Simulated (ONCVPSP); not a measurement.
# Pseudopotential generation for Pd: ONCV, PBE, scalar-relativistic.

Input for ONCVPSP 4.0.1:

```
# ATOM AND REFERENCE CONFIGURATION
# atsym  z   nc   nv     iexc    psfile
  Pd 46.00    6    3        4      upf
#
#   n    l    f
    1    0    2.00
    2    0    2.00
    2    1    6.00
    3    0    2.00
    3    1    6.00
    3    2   10.00
    4    0    2.00
    4    1    6.00
    4    2    9.00
#
# PSEUDOPOTENTIAL AND OPTIMIZATION
# lmax
    2
#
#   l,   rc,      ep,       ncon, nbas, qcut
    0    1.05    0.00    3    7    5.20
    1    1.45    0.00    3    6   10.00
    2    1.40    0.00    4    7    6.10
#
# LOCAL POTENTIAL
# lloc, lpopt,  rc(5),   dvloc0
    4    5    0.70    1.00
#
# VANDERBILT-KLEINMAN-BYLANDER PROJECTORs
# l, nproj, debl
    0    2    0.90
    1    2    0.60
    2    2    4.00
#
# MODEL CORE CHARGE
# icmod, fcfact, rcfact
    0    0.00    0.00
#
# LOG DERIVATIVE ANALYSIS
# epsh1, epsh2, depsh
   -5.00    5.00    0.04
#
# OUTPUT GRID
# rlmax, drl
    6.00    0.01
#
# TEST CONFIGURATIONS
# ncnf
    4
# nvcnf
#   n    l    f
    3
    4    0    2.00
    4    1    6.00
    4    2   10.00
#
    3
    4    0    2.00
    4    1    6.00
    4    2    8.00
#
    3
    4    0    2.00
    4    1    6.00
    4    2    7.00
#
    4
    4    0    2.00
    4    1    6.00
    4    2    8.00
    5    0    1.00
#
```

Command:

```bash
oncvpsp.x < Pd.dat > Pd.out
```

The program printed (shortened: citation, most of the input echo, consistency checks and plot data are left out):

```
ONCVPSP  (Optimized Norm-Conservinng Vanderbilt PSeudopotential)
scalar-relativistic version 4.0.1

#   n    l    f        energy (Ha)
    1    0    2.00    -8.8851456E+02
    2    0    2.00    -1.3008004E+02
    2    1    6.00    -1.1666410E+02
    3    0    2.00    -2.3793865E+01
    3    1    6.00    -1.9384142E+01
    3    2   10.00    -1.2381205E+01
    4    0    2.00    -3.5529763E+00
    4    1    6.00    -2.2955644E+00
    4    2    9.00    -5.3705891E-01

Reference configufation results
  iterations    21
  all-electron total energy (Ha)   -5.04555641D+03

Begin loop to  construct optimized pseudo wave functions
and semi-local pseudopoentials for all angular momenta

WARNING wellstate: negative energy specified for n= 5 l=  0
WARNING scattering state with energy  0.25000000
WARNING will be used for the first projector

   Wellstate for l =  0  n =  6
     eigenvalue =   0.2500
     asymptotic potential =   0.7500
     half-point radius =  5.4056

Calculating optimized projector #   1

 for l=   0

    Fraction of norm inside rc  0.662298
    Optimizing pswf for qcut=   5.22 a_B^-1,  ecut=  13.62 Ha
    Residual kinetic energy error=  7.06D-02 Ha

    Energy error per electron        Cutoff
         Ha          eV             Ha
         0.01000     0.27211       96.96
         0.00100     0.02721      164.81

Calculating optimized projector #   2

 for l=   0

    Fraction of norm inside rc  0.023243
    Optimizing pswf for qcut=   5.22 a_B^-1,  ecut=  13.62 Ha
    Residual kinetic energy error=  9.58D-03 Ha

    Energy error per electron        Cutoff
         Ha          eV             Ha
         0.01000     0.27211       13.34
         0.00100     0.02721       38.85
         0.00010     0.00272      120.65
         0.00001     0.00027      248.07

WARNING wellstate: negative energy specified for n= 5 l=  1
WARNING scattering state with energy  0.25000000
WARNING will be used for the first projector

   Wellstate for l =  1  n =  6
     eigenvalue =   0.2500
     asymptotic potential =   0.7500
     half-point radius =  6.7765

Calculating optimized projector #   1

 for l=   1

    Fraction of norm inside rc  0.865055
    Optimizing pswf for qcut=  10.01 a_B^-1,  ecut=  50.09 Ha
    Residual kinetic energy error=  1.02D-06 Ha

    Energy error per electron        Cutoff
         Ha          eV             Ha
         0.01000     0.27211       13.91
         0.00100     0.02721       30.69
         0.00010     0.00272       38.13
         0.00001     0.00027       43.77

Calculating optimized projector #   2

 for l=   1

    Fraction of norm inside rc  0.026204
    Optimizing pswf for qcut=  10.01 a_B^-1,  ecut=  50.09 Ha
    Residual kinetic energy error=  1.00D-07 Ha

    Energy error per electron        Cutoff
         Ha          eV             Ha
         0.01000     0.27211        9.69
         0.00100     0.02721       14.73
         0.00010     0.00272       32.73
         0.00001     0.00027       40.05

   Wellstate for l =  2  n =  6
     eigenvalue =   3.4629
     asymptotic potential =   3.9629
     half-point radius =  2.6931

Calculating optimized projector #   1

 for l=   2

    Fraction of norm inside rc  0.546090
    Optimizing pswf for qcut=   6.10 a_B^-1,  ecut=  18.60 Ha
    Residual kinetic energy error=  2.26D-02 Ha

    Energy error per electron        Cutoff
         Ha          eV             Ha
         0.01000     0.27211       21.78
         0.00100     0.02721       74.03
         0.00010     0.00272       89.42
         0.00001     0.00027      117.60

Calculating optimized projector #   2

 for l=   2

    Fraction of norm inside rc  0.076310
    Optimizing pswf for qcut=   6.10 a_B^-1,  ecut=  18.60 Ha
    Residual kinetic energy error=  3.65D-02 Ha

    Energy error per electron        Cutoff
         Ha          eV             Ha
         0.01000     0.27211       22.60
         0.00100     0.02721       40.83
         0.00010     0.00272       75.11
         0.00001     0.00027       92.60

Construct Vanderbilt / Kleinmman-Bylander projectors

B matrix Hermiticity error, ll=   0
   1   2   -4.2199E-04

  Orthonormal projector coefficients  3.0379E+01  8.5318E+00

B matrix Hermiticity error, ll=   1
   1   2   -2.1961E-04

  Orthonormal projector coefficients  1.7465E+01  1.7958E+00

B matrix Hermiticity error, ll=   2
   1   2   -4.4146E-04

  Orthonormal projector coefficients -3.7650E+01  9.6354E+00

Pseudoatom total energy -127.273755

Diagnostic tests using Vanderbilt-Kleinman-Bylander pseudopotentials
  1 or more projectors used as specified by nproj input data

   l    rcore       rmatch      e in        delta e   norm test  slope test

   0   1.0513254   1.0832460  -3.5529763   0.0005561   1.0001863   1.0005192
   0   1.0513254   1.0832460   0.2500000   0.0009259   0.9997346   0.9997346

   1   1.4522057   1.4962978  -2.2955644  -0.0000097   1.0001621   1.0001729
   1   1.4522057   1.4962978   0.2500000   0.0000419   1.0003867   1.0003867

   2   1.4010068   1.4435444  -0.5370589   0.0000915   1.0002055   1.0004563
   2   1.4010068   1.4435444   3.4629411   0.0003568   1.0002129   1.0002129

 Testing for bound ghosts
   n   l    E NL Schr. Eq   E Basis Diag.   E Cutoff

   1   0       -3.552420       -3.552011    170.15

   2   1       -2.295574       -2.295544     73.80

       2                       -6.203698    131.30  WARNING - GHOST(-)
   3   2       -0.536967       -0.530187    131.30

 Testing for highly-localized positive-energy ghosts
       l    <radius>/rc     E Basis Diag.   E Cutoff

       0        0.236628        0.138157    170.15  WARNING - GHOST(+)

       1        0.908984       11.324778     73.80  WARNING - GHOST(+)

Test configuration 0

   n   l     f        eae           eps        diff
   1   0  2.0000 -888.51456186
   2   0  2.0000 -130.08003669
   2   1  6.0000 -116.66409995
   3   0  2.0000  -23.79386541
   3   1  6.0000  -19.38414227
   3   2 10.0000  -12.38120523
   4   0  2.0000   -3.55297633   -3.55242024    5.56D-04
   4   1  6.0000   -2.29556440   -2.29557411   -9.71D-06
   4   2  9.0000   -0.53705891   -0.53696737    9.15D-05

    Total energies and differences
      AE_ref= -5.04555641D+03  AE_tst= -5.04555641D+03  dif=  0.00D+00
      PS_ref= -1.27273755D+02  PS_tst= -1.27273755D+02  dif=  2.84D-13
      PSP excitation error= -2.84D-13

Test configuration 1

   n   l     f        eae           eps        diff
   1   0  2.0000 -888.09806789
   2   0  2.0000 -129.66141268
   2   1  6.0000 -116.24568379
   3   0  2.0000  -23.37480635
   3   1  6.0000  -18.96507966
   3   2 10.0000  -11.96205705
   4   0  2.0000   -3.13588497   -3.13572163    1.63D-04
   4   1  6.0000   -1.88152800   -1.88172533   -1.97D-04
   4   2 10.0000   -0.14875187   -0.14867723    7.46D-05

    Total energies and differences
      AE_ref= -5.04555641D+03  AE_tst= -5.04589139D+03  dif= -3.35D-01
      PS_ref= -1.27273755D+02  PS_tst= -1.27608648D+02  dif= -3.35D-01
      PSP excitation error= -9.00D-05

Test configuration 2

   n   l     f        eae           eps        diff
   1   0  2.0000 -889.03136842
   2   0  2.0000 -130.60102612
   2   1  6.0000 -117.18479811
   3   0  2.0000  -24.31259753
   3   1  6.0000  -19.90287743
   3   2 10.0000  -12.90042856
   4   0  2.0000   -4.06011143   -4.05902627    1.09D-03
   4   1  6.0000   -2.79643687   -2.79622211    2.15D-04
   4   2  8.0000   -1.00419901   -1.00405109    1.48D-04

    Total energies and differences
      AE_ref= -5.04555641D+03  AE_tst= -5.04479134D+03  dif=  7.65D-01
      PS_ref= -1.27273755D+02  PS_tst= -1.26508750D+02  dif=  7.65D-01
      PSP excitation error=  5.97D-05

Test configuration 3

   n   l     f        eae           eps        diff
   1   0  2.0000 -889.62807648
   2   0  2.0000 -131.20372247
   2   1  6.0000 -117.78718183
   3   0  2.0000  -24.90928428
   3   1  6.0000  -20.49956545
   3   2 10.0000  -13.49810210
   4   0  2.0000   -4.63321593   -4.63133421    1.88D-03
   4   1  6.0000   -3.36039945   -3.35975235    6.47D-04
   4   2  7.0000   -1.53020069   -1.52970740    4.93D-04

    Total energies and differences
      AE_ref= -5.04555641D+03  AE_tst= -5.04352864D+03  dif=  2.03D+00
      PS_ref= -1.27273755D+02  PS_tst= -1.25246215D+02  dif=  2.03D+00
      PSP excitation error=  2.21D-04

Test configuration 4

   n   l     f        eae           eps        diff
   1   0  2.0000 -888.67833304
   2   0  2.0000 -130.25294607
   2   1  6.0000 -116.83643350
   3   0  2.0000  -23.96372336
   3   1  6.0000  -19.55402026
   3   2 10.0000  -12.55189746
   4   0  2.0000   -3.71002347   -3.70841930    1.60D-03
   4   1  6.0000   -2.44614458   -2.44563774    5.07D-04
   4   2  8.0000   -0.66044001   -0.66033869    1.01D-04
   5   0  1.0000   -0.45763772   -0.45759162    4.61D-05

    Total energies and differences
      AE_ref= -5.04555641D+03  AE_tst= -5.04539012D+03  dif=  1.66D-01
      PS_ref= -1.27273755D+02  PS_tst= -1.27107584D+02  dif=  1.66D-01
      PSP excitation error=  1.15D-04
```

Note: ghosts flagged at negative energy: d at -168.8 eV; GHOST(+) flagged for s at 3.8 eV, p at 308.2 eV. A true bound ghost makes a file unfit for plane-wave use.

The run took about 4.8 s on one core of a shared server CPU.
